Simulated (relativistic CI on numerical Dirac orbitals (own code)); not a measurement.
Rg54+: sensitivity of the levels to the model

Base calculation: Dirac-Coulomb-Breit CI, orbitals from a KLI potential per configuration, QED by a radiative potential, unscaled Slater integrals.

Configurations in the expansion (outside the closed core [Ar] 3d10): 4s2.4p6.4d10.4f11, 4s2.4p6.4d9.4f12, 4s2.4p6.4d8.4f13, 4s2.4p6.4d10.4f10.5s, 4s2.4p6.4d10.4f9.5s2, 4s2.4p5.4d10.4f12, 4s2.4p6.4d10.4f10.5p, 4s2.4p6.4d10.4f10.5d, 4s2.4p4.4d10.4f13, 4s.4p6.4d10.4f12, 4s2.4p5.4d9.4f13, 4p6.4d10.4f13, 4s.4p6.4d9.4f13, 4s.4p5.4d10.4f13, 4s.4p6.4d10.4f11.5s, 4p6.4d10.4f12.5s. Levels of other configurations are missing.

Variants: (1) P86 correlation estimate; (2) configuration mixing switched off. Shifts of the energy above 4s2.4p6.4d10.4f11 4I°_15/2, in cm⁻¹, for the lowest level and the first level of each name with at least 55 % of one term (blank where a level changes its place among those of its configuration and J or its character, or is not in the variant):

| Level | Base | Δ(1) | Δ(2) |
| --- | --- | --- | --- |
| 4s2.4p6.4d10.4f11 4I°_15/2 | 0 | 0 | 0 |
| 4s2.4p6.4d10.4f11 2D°_5/2 | 140509 | +2 | +6621 |
| 4s2.4p6.4d10.4f11 4I°_13/2 | 283384 | 0 | -155 |
| 4s2.4p6.4d10.4f11 4F°_7/2 | 345600 | +1 | +2896 |
| 4s2.4p6.4d10.4f11 4G°_9/2 | 376296 | +1 | +3032 |
| 4s2.4p6.4d10.4f11 2P°_1/2 | 397656 | +2 | +7079 |
| 4s2.4p6.4d10.4f11 2I°_13/2 | 404315 | +1 | +1866 |
| 4s2.4p6.4d10.4f11 2L°_17/2 | 420392 | 0 | -945 |
| 4s2.4p6.4d10.4f11 4D°_7/2 | 430581 | +1 | +4597 |
| 4s2.4p6.4d10.4f11 2G°_7/2 | 526039 | +2 | +5208 |
| 4s2.4p6.4d10.4f11 4I°_11/2 | 591966 | 0 | +681 |
| 4s2.4p6.4d10.4f11 2K°_13/2 | 668403 | 0 | +898 |
| 4s2.4p6.4d10.4f11 2L°_15/2 | 702863 | 0 | -647 |
| 4s2.4p6.4d10.4f11 4D°_1/2 | 721695 | +1 | +5503 |

At this charge energies of transitions that change n are usually good to better than 1 %, and those within a shell (Δn = 0) to a few per cent.

Ionisation energy from the two ground configurations alone: base 3204.24 eV; P86 correlation estimate 3206.66 eV.

LS names give the leading component of a level, which can be under half, so a name can repeat, a term be missing and a line seem to break the LS rules.

Run times: 3 timed runs behind this took 1.4 s of wall time each, on one thread (processor not recorded).
